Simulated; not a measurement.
Species: the indium ion In4+. Configuration: [Kr] 4d9 (the NIST ground configuration). Method: scalar-relativistic Kohn-Sham, HCTH/407, spin-polarised, spherical densities, finite nucleus; open shells are filled with parallel spins first (spin-orbit coupling, left out, can overturn this in heavy ions); Fermi nuclear charge, rms radius 4.6156 fm; computed with a radial shooting solver on a logarithmic mesh with Libxc functionals.

Unscreened Slater integrals over Kohn-Sham orbitals (eV). They are taken over the spin-up orbitals. Empty in this configuration: 5s.

\begin{tabular}{lr}
integral & value \\ \hline
F0(4d,4d) & 22.378 \\
F2(4d,4d) & 11.330 \\
F4(4d,4d) & 7.4861 \\
F0(4d,4p) & 24.326 \\
F2(4d,4p) & 12.283 \\
G1(4d,4p) & 15.581 \\
G3(4d,4p) & 9.6075 \\
F0(4d,4s) & 25.048 \\
G2(4d,4s) & 11.714 \\
F0(4d,5s) & 14.175 \\
G2(4d,5s) & 2.0952 \\
F0(4p,4p) & 26.887 \\
F2(4p,4p) & 14.138 \\
F0(4p,4s) & 27.876 \\
G1(4p,4s) & 18.974 \\
F0(4p,5s) & 14.571 \\
G1(4p,5s) & 1.1110 \\
F0(4s,4s) & 29.000 \\
F0(4s,5s) & 14.708 \\
G0(4s,5s) & 0.75503 \\
F0(5s,5s) & 11.771 \\
\end{tabular}

Derived for the open shells (J is the average intra-shell exchange parameter used in DFT+U). 4d: Racah B = F2/49 - 5 F4/441 = 0.1463 eV, C = 35 F4/441 = 0.5941 eV, C/B = 4.06, F4/F2 = 0.661, J = (F2 + F4)/14 = 1.344 eV.

Timing: the calculation behind this took 0.24 s of wall time on one thread (processor not recorded).
